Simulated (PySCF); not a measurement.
A parent and its derivatives

Theory: TDDFT CAM-B3LYP/def2-SVPD, vertical, gas phase, core orbitals frozen in the response, def2 core potentials past Kr in PySCF. Geometries: PBE0-D3(BJ)/def2-SVP; one conformer of each isolated species. Triplets are in the Tamm–Dancoff approximation. 'Strongest' means the level of largest summed f among the lowest 10 singlets; it needn't be the same kind of state in each. Atoms past krypton carry core potentials; spin–orbit coupling is left out. Ions are computed without counter-ions or solvent.

Parent: [RuCp(CO)3]+ (`[O+]#[C-]->[Ru+2]1234(<-[C-]#[O+])(<-[C-]#[O+])<-[cH]5[cH]->1[cH]->2[cH-]->3[cH]->45`), with lowest singlet excitation energy 4.75 eV, oscillator strength of the strongest level 0.05, LUMO energy -4.72 eV, S1–T1 gap 0.29 eV. Its spectrum: 4.75 eV (f 0.000); 5.01 eV (f 0.004); 5.03 eV (f 0.000); 5.18 eV (f 0.050); 5.45 eV (f 0.000).

Problem. Give the shifts from the parent for: one ligand: CO to C2H2 (`[O+]#[C-]->[Ru+2]12345(<-[C-]#[O+])(<-[CH]#[CH]->1)<-[cH]1[cH]->2[cH]->3[cH-]->4[cH]->51`); one ligand: CO to SbH3 (`[O+]#[C-]->[Ru+2]1234(<-[SbH3])(<-[C-]#[O+])<-[cH]5[cH]->1[cH]->2[cH-]->3[cH]->45`); one ligand: CO to H2S (`[O+]#[C-]->[Ru+2]1234(<-[SH2])(<-[C-]#[O+])<-[cH]5[cH]->1[cH]->2[cH-]->3[cH]->45`); one ligand: CO to CNH (`[NH+]#[C-]->[Ru+2]1234(<-[C-]#[O+])(<-[C-]#[O+])<-[cH]5[cH]->1[cH]->2[cH-]->3[cH]->45`); one ligand: CO to C(OH)H (`[O+]#[C-]->[Ru+2]1234(<-[C-]#[O+])(<-[CH-]=[OH+])<-[cH]5[cH]->1[cH]->2[cH-]->3[cH]->45`); one ligand: CO to N2 (`N#[N]->[Ru+2]1234(<-[C-]#[O+])(<-[C-]#[O+])<-[cH]5[cH]->1[cH]->2[cH-]->3[cH]->45`); one ligand: CO to NCH (`C#[N]->[Ru+2]1234(<-[C-]#[O+])(<-[C-]#[O+])<-[cH]5[cH]->1[cH]->2[cH-]->3[cH]->45`); one ligand: CO to NH3 (`[NH3]->[Ru+2]1234(<-[C-]#[O+])(<-[C-]#[O+])<-[cH]5[cH]->1[cH]->2[cH-]->3[cH]->45`).

Solution. 

| change | SMILES | Δ S1 (eV) | Δ f (strongest) | Δ LUMO (eV) | Δ S1−T1 (eV) |
| --- | --- | --- | --- | --- | --- |
| one ligand: CO to C2H2 | [O+]#[C-]->[Ru+2]12345(<-[C-]#[O+])(<-[CH]#[CH]->1)<-[cH]1[cH]->2[cH]->3[cH-]->4[cH]->51 | -0.72 | -0.03 | +0.25 | +0.10 |
| one ligand: CO to SbH3 | [O+]#[C-]->[Ru+2]1234(<-[SbH3])(<-[C-]#[O+])<-[cH]5[cH]->1[cH]->2[cH-]->3[cH]->45 | -0.72 | -0.03 | +0.02 | +0.09 |
| one ligand: CO to H2S | [O+]#[C-]->[Ru+2]1234(<-[SH2])(<-[C-]#[O+])<-[cH]5[cH]->1[cH]->2[cH-]->3[cH]->45 | -0.80 | -0.02 | -0.05 | +0.20 |
| one ligand: CO to CNH | [NH+]#[C-]->[Ru+2]1234(<-[C-]#[O+])(<-[C-]#[O+])<-[cH]5[cH]->1[cH]->2[cH-]->3[cH]->45 | -0.06 | -0.01 | +0.61 | +0.03 |
| one ligand: CO to C(OH)H | [O+]#[C-]->[Ru+2]1234(<-[C-]#[O+])(<-[CH-]=[OH+])<-[cH]5[cH]->1[cH]->2[cH-]->3[cH]->45 | -0.45 | +0.03 | -0.42 | +0.28 |
| one ligand: CO to N2 | N#[N]->[Ru+2]1234(<-[C-]#[O+])(<-[C-]#[O+])<-[cH]5[cH]->1[cH]->2[cH-]->3[cH]->45 | -0.72 | -0.02 | -0.12 | +0.16 |
| one ligand: CO to NCH | C#[N]->[Ru+2]1234(<-[C-]#[O+])(<-[C-]#[O+])<-[cH]5[cH]->1[cH]->2[cH-]->3[cH]->45 | -0.65 | -0.03 | +0.59 | +0.23 |
| one ligand: CO to NH3 | [NH3]->[Ru+2]1234(<-[C-]#[O+])(<-[C-]#[O+])<-[cH]5[cH]->1[cH]->2[cH-]->3[cH]->45 | -0.89 | -0.03 | +0.20 | +0.25 |

S1 falls most with one ligand: CO to NH3 (-0.89 eV); all changes lower it. S1 is simply the lowest singlet of each species and needn't be the same kind of state throughout. Over these 8 changes the shifts of S1 and of the HOMO–LUMO gap correlate with r = 0.43.

Lowest levels of each derivative:
- `[O+]#[C-]->[Ru+2]12345(<-[C-]#[O+])(<-[CH]#[CH]->1)<-[cH]1[cH]->2[cH]->3[cH-]->4[cH]->51`: 4.03 eV (f 0.001); 4.46 eV (f 0.000); 4.82 eV (f 0.000)
- `[O+]#[C-]->[Ru+2]1234(<-[SbH3])(<-[C-]#[O+])<-[cH]5[cH]->1[cH]->2[cH-]->3[cH]->45`: 4.03 eV (f 0.000); 4.27 eV (f 0.019); 4.77 eV (f 0.024)
- `[O+]#[C-]->[Ru+2]1234(<-[SH2])(<-[C-]#[O+])<-[cH]5[cH]->1[cH]->2[cH-]->3[cH]->45`: 3.95 eV (f 0.001); 4.15 eV (f 0.001); 4.67 eV (f 0.028)
- `[NH+]#[C-]->[Ru+2]1234(<-[C-]#[O+])(<-[C-]#[O+])<-[cH]5[cH]->1[cH]->2[cH-]->3[cH]->45`: 4.69 eV (f 0.000); 4.94 eV (f 0.003); 5.02 eV (f 0.007)
- `[O+]#[C-]->[Ru+2]1234(<-[C-]#[O+])(<-[CH-]=[OH+])<-[cH]5[cH]->1[cH]->2[cH-]->3[cH]->45`: 4.30 eV (f 0.000); 4.64 eV (f 0.002); 4.90 eV (f 0.025)
- `N#[N]->[Ru+2]1234(<-[C-]#[O+])(<-[C-]#[O+])<-[cH]5[cH]->1[cH]->2[cH-]->3[cH]->45`: 4.03 eV (f 0.002); 4.44 eV (f 0.001); 4.78 eV (f 0.027)
- `C#[N]->[Ru+2]1234(<-[C-]#[O+])(<-[C-]#[O+])<-[cH]5[cH]->1[cH]->2[cH-]->3[cH]->45`: 4.10 eV (f 0.002); 4.47 eV (f 0.002); 4.66 eV (f 0.023)
- `[NH3]->[Ru+2]1234(<-[C-]#[O+])(<-[C-]#[O+])<-[cH]5[cH]->1[cH]->2[cH-]->3[cH]->45`: 3.86 eV (f 0.004); 4.24 eV (f 0.002); 4.61 eV (f 0.025)

Timing: 9 timed runs behind this (TDDFT CAM-B3LYP/def2-SVPD; inputs of 17 to 19 atoms) needed 2.2 to 6.4 min of wall time each (median 4.5 min), on one thread of various AMD EPYC, Arm Neoverse and Intel Xeon processors. The hosts were shared, so the times are rough.
